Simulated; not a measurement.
Ionisation ladder of hafnium, from Hf XLV to Hf LXVI. Each ion is in the ground configuration listed by NIST, and IE = E(next ion) - E(this ion). Method: non-relativistic Kohn-Sham, LDA (Slater exchange, Perdew-Wang correlation), spin-unpolarised, spherical densities, point nucleus; relativity is left out, which matters for an element this heavy; computed with a radial shooting solver on a logarithmic mesh with Libxc functionals.

species    configuration  E (hartree)  IE, Delta-SCF (eV)  -e(HOMO) (eV)  HOMO  <r> HOMO (bohr)  IE, NIST (eV)    kind  error (eV)
Hf XLV         [Ar] 3d10  -13018.0409              3759.9         3698.6    3d            0.185           3741  theory       +18.9
Hf XLVI         [Ar] 3d9  -12879.8674              3883.4         3821.4    3d            0.183           3858  theory       +25.4
Hf XLVII        [Ar] 3d8  -12737.1533              4008.4         3945.7    3d            0.182           3984  theory       +24.4
Hf XLVIII       [Ar] 3d7  -12589.8455              4134.9         4071.4    3d            0.180           4118  theory       +16.9
Hf XLIX         [Ar] 3d6  -12437.8918              4262.7         4198.5    3d            0.179           4246  theory       +16.7
Hf L            [Ar] 3d5  -12281.2407              4391.9         4327.1    3d            0.178           4372  theory       +19.9
Hf LI           [Ar] 3d4  -12119.8416              4522.4         4456.9    3d            0.176           4573  theory       -50.6
Hf LII          [Ar] 3d3  -11953.6447              4654.3         4588.2    3d            0.175           4703  theory       -48.7
Hf LIII         [Ar] 3d2  -11782.6015              4787.5         4720.7    3d            0.174           4846  theory       -58.5
Hf LIV          [Ar] 3d1  -11606.6649              4921.9         4854.5    3d            0.172           4980  theory       -58.1
Hf LV               [Ar]  -11425.7893              5281.1         5222.7    3p            0.199           5350  theory       -68.9
Hf LVI      [Ne] 3s2 3p5  -11231.7120              5398.2         5339.6    3p            0.198           5468  theory       -69.8
Hf LVII     [Ne] 3s2 3p4  -11033.3305              5515.8         5457.0    3p            0.197           5595  theory       -79.2
Hf LVIII    [Ne] 3s2 3p3  -10830.6277              5633.8         5574.7    3p            0.196           5713  theory       -79.2
Hf LIX      [Ne] 3s2 3p2  -10623.5908              5751.9         5692.8    3p            0.195           6149  theory      -397.1
Hf LX       [Ne] 3s2 3p1  -10412.2139              5869.8         5810.9    3p            0.194           6284  theory      -414.2
Hf LXI          [Ne] 3s2  -10196.5033              6108.1         6053.8    3s            0.205           6545  theory      -436.9
Hf LXII         [Ne] 3s1   -9972.0340              6212.8         6161.9    3s            0.204           6674  theory      -461.2
Hf LXIII            [Ne]   -9743.7196             14544.2        14386.1    2p           0.0739          14678  theory      -133.8
Hf LXIV     [He] 2s2 2p5   -9209.2294             14861.7        14702.7    2p           0.0735          14999  theory      -137.3
Hf LXV      [He] 2s2 2p4   -8663.0726             15180.6        15020.9    2p           0.0730          15351  theory      -170.4
Hf LXVI     [He] 2s2 2p3   -8105.1957             15500.5        15340.4    2p           0.0726          15680  theory      -179.5

Reference values: NIST Atomic Spectra Database (exp. = measured, semi-emp. = semi-empirical, theory = theoretical value adopted there). The ionisation energy per charge of the ion left behind rises most, in proportion, at Hf LXIII ([Ne]), from 100.21 to 230.86 eV. Relativity is left out here, which matters for elements this heavy. Spin polarisation and multiplet splitting are left out, so open shells lie too high by an amount that depends on their filling.

Beside tabulated values, note that spin-unpolarised runs miss the spin-polarisation part of the exchange energy of open shells.

Cost: 23 timed runs behind this needed 0.03 to 0.07 s of wall time each (median 0.05 s), on one thread (processor not recorded).
